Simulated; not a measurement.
Ideal-gas functions of CH5BBrN (`NBCBr`) at 600 K and 1 bar, from a frequency run at PBE0-D4/def2-TZVP.

Molar mass 121.77 g/mol, point group Cs (symmetry number 1), electronic degeneracy 1, moments of inertia 43.818, 203.182, 243.893 u Å². Harmonic wavenumbers (cm⁻¹, unscaled): 151, 174, 439, 494, 615, 625, 796, 847, 922, 931, 1105, 1143, 1216, 1414, 1426, 1633, 2595, 3091, 3143, 3587, 3709.

Use S(trans) = R[1.5 ln M + 2.5 ln T − 1.1517]; rotational temperatures θ = 24.2544 K / I; S(rot) = R[ln(√π/σ · √(T³/θAθBθC)) + 1.5]; for each mode x = 1.438777 ν̃/T, S = R[x/(eˣ − 1) − ln(1 − e⁻ˣ)] and H = RT x/(eˣ − 1); 1 cm⁻¹ = 0.0119627 kJ/mol; R = 8.31446 J/(mol·K).

Q: By hand: the entropy, in J/(mol·K).

A: Translation 183.3. Rotation: θ = 0.5535, 0.1194, 0.0994 K, giving 117.9. Vibration, mode by mode: 16.81, 15.64, 8.26, 7.38, 5.80, 5.69, 4.10, 3.72, 3.23, 3.17, 2.28, 2.13, 1.85, 1.27, 1.24, 0.83, 0.12, 0.04, 0.04, 0.01, 0.01, in all 83.6. Electronic 0.0. Sum 384.8 J/(mol·K).

Q: By hand: H − E and G − E in kJ/mol, counted from the electronic energy.

A: Zero-point energy ½ × 30056 × 0.0119627 = 179.8; thermal vibration 28.3; translation, rotation and pV give 4 RT = 20.0. H − E = 228.1 kJ/mol, and G − E = 228.1 − 600 × 384.8/1000 = -2.8 kJ/mol.

Vibration gives 22 % of the entropy. The sum counts one conformer and one mirror image; others add a mixing term.

Wall times of runs on this molecule (9 atoms): PBE0-D4/def2-TZVP relaxation, 21 s; PBE0-D4/def2-TZVP vibrational analysis, 82 s. They ran on 4 threads of Arm Neoverse V1 (where recorded). Some hosts were shared, and the program was a development build.
